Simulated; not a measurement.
C₁₀H₁₂O₂Zr⁺, that is ZrCp2(OH)2 with one electron fewer. The state is a doublet with charge 1. Geometry r2SCAN-D4/def2-SVP, that of the neutral singlet; atoms count from 1.

Cartesian coordinates in Å:
```
Zr -0.484 -0.189 -0.023
C 1.193 0.713 1.677
C 0.301 -0.107 2.409
C -0.980 0.509 2.390
C -0.875 1.716 1.655
C 0.463 1.839 1.197
H 2.254 0.521 1.513
H 0.537 -1.065 2.872
H -1.886 0.101 2.841
H -1.682 2.420 1.450
H 0.862 2.662 0.602
C -0.181 -0.946 -2.450
C 0.644 -1.800 -1.676
C 1.675 -1.016 -1.098
C 1.501 0.327 -1.542
C 0.354 0.369 -2.371
H -1.084 -1.231 -2.989
H 0.502 -2.871 -1.525
H 2.471 -1.383 -0.447
H 2.143 1.172 -1.291
H -0.073 1.256 -2.838
O -1.196 -1.920 0.676
H -1.478 -2.631 0.090
O -2.121 0.621 -0.830
H -2.859 0.930 -0.293
```

In the def2 sets Zr takes a core potential; there is no spin–orbit coupling.

(1) Estimate the Mulliken populations from the PBE0/def2-SVP orbitals of the program.

(2) Where does the spin sit?

(3) And the Mayer bond orders between bonded heavy atoms (over 0.3)?

## Answers

(1) 
```csv
atom,charge (e),spin (α − β),d electrons
Zr1,0.66,-0.03,2.28
C2,-0.09,0.16,–
C3,-0.05,-0.09,–
C4,0.02,0.32,–
C5,-0.04,-0.01,–
C6,-0.10,0.08,–
H7,0.10,-0.01,–
H8,0.12,0.00,–
H9,0.12,-0.01,–
H10,0.10,0.00,–
H11,0.11,0.00,–
C12,0.02,0.32,–
C13,-0.04,-0.01,–
C14,-0.10,0.08,–
C15,-0.09,0.17,–
C16,-0.05,-0.09,–
H17,0.12,-0.01,–
H18,0.10,0.00,–
H19,0.11,0.00,–
H20,0.10,-0.01,–
H21,0.12,0.00,–
O22,-0.37,0.08,–
H23,0.24,0.00,–
O24,-0.37,0.08,–
H25,0.24,0.00,–
```
Mulliken values and Mayer orders depend strongly on the basis.

(2) Summed by element: Zr -0.03, C 0.92, H -0.05, O 0.16, of 1 unpaired in all. Largest on single atoms: C4 0.32, C12 0.32, C15 0.17.

(3) Zr1–O22 1.27 (2.00 Å); Zr1–O24 1.27 (2.00 Å); C2–C3 1.25 (1.42 Å); C2–C6 1.08 (1.43 Å); C3–C4 1.18 (1.42 Å); C4–C5 1.11 (1.42 Å); C5–C6 1.30 (1.42 Å); C12–C13 1.11 (1.42 Å); C12–C16 1.18 (1.42 Å); C13–C14 1.30 (1.42 Å); C14–C15 1.08 (1.43 Å); C15–C16 1.25 (1.42 Å).
